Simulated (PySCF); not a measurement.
The scaffold cyclopropyl-X carries different groups X. All species are isolated molecules in the gas phase. One relaxed conformer stands for each flexible species; it need not be the lowest. Strings in code marks are SMILES.

The four lowest singlet excitations (Tamm–Dancoff). Computed with PBE-D3(BJ)/def2-TZVP // B3LYP-D3(BJ)/def2-TZVP in PySCF. Excitations are Tamm–Dancoff values on a coarser integration grid. The basis has no diffuse functions, so Rydberg states are missing or too high.

```tsv
state	energy (eV)	wavelength (nm)	oscillator strength
S1	5.74	216	0.019
S2	6.30	197	0.009
S3	6.38	194	0.032
S4	6.58	189	0.061
```

Q: Which member gives these states?
(A) `[AlH2][CH]1CC1`
(B) `[SiH3]C1CC1`
(C) `CNC1CC1` (C–N–C–C torsion 157°)
(D) `NC1CC1`

A: C, `CNC1CC1` (C–N–C–C torsion 157°)
